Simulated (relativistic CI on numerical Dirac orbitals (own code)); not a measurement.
## Ra²⁶⁺: q coefficients and field-shift factors

These numbers are calculated, not measured: Dirac-Coulomb-Breit CI, KLI orbitals optimised for each configuration, derivatives by finite differences, unscaled Slater integrals, QED left out (own radial code, finite nucleus).

Configuration list (outside the closed core [Kr] 4d10): 4f14 5s2, 4f14 5s 5p, 4f14 5s 5d, 4f13 5s2 5p, 4f14 5s 5f, 4f14 5p2, 4f13 5p3, 4f14 5d2, 4f13 5p 5d2. Double excitations out of closed p, d and f shells are left out; levels of such configurations are missing from the list, as are those of other unlisted configurations, and high levels can miss mixing partners.

With x = (α/α₀)² − 1 an excitation energy changes as ω = ω₀ + qx; K = 2q/ω₀ is the relative enhancement. Terms are leading LS components, so labels can repeat. The field-shift factor is F = δν/δ⟨r²⟩ for the transition from the lowest level.

Lowest level 4f14 5s2 1S_0.

```csv
Level,ω₀ (cm⁻¹),q (cm⁻¹),K,F (GHz/fm²)
4f14 5s 5p 3P°_0,427526,93700,0.438,-1920
4f14 5s 5p 3P°_1,464351,107300,0.462,-1930
4f14 5s 5p 3P°_2,854104,673000,1.58,-2140
4f14 5s 5p 1P°_1,942701,658200,1.4,-2110
4f14 5p2 3P_0,978730,210800,0.431,-3880
4f13 5s2 5p 3D_3,1207923,-875600,-1.45,352
4f13 5s2 5p 3G_4,1211961,-875500,-1.44,352
4f13 5s2 5p 3G_3,1275059,-815400,-1.28,359
4f13 5s2 5p 3F_2,1284564,-809600,-1.26,354
4f14 5p2 3P_1,1370346,775400,1.13,-4090
4f14 5p2 1D_2,1377308,772800,1.12,-4010
4f13 5s2 5p 3G_5,1631647,-293600,-0.36,127
4f13 5s2 5p 1D_2,1634963,-276300,-0.338,99.1
4f14 5s 5d 3D_1,1639740,683200,0.833,-2070
4f13 5s2 5p 1F_3,1644653,-290200,-0.353,120
4f14 5s 5d 3D_2,1654249,707500,0.855,-2160
4f13 5s2 5p 3F_4,1654603,-292500,-0.354,127
4f13 5s2 5p 3D_1,1690161,-211400,-0.25,85.1
4f13 5s2 5p 3G_4,1703733,-231900,-0.272,133
4f13 5s2 5p 3F_2,1713147,-222900,-0.26,113
4f14 5s 5d 3D_3,1718420,300600,0.35,-1260
4f14 5s 5d 3D_3,1720710,250300,0.291,-722
4f14 5s 5d 1D_2,1734687,944500,1.09,-2790
```

At this charge energies of transitions that change n are usually good to better than 1 %, and those within a shell (Δn = 0) to a few per cent.
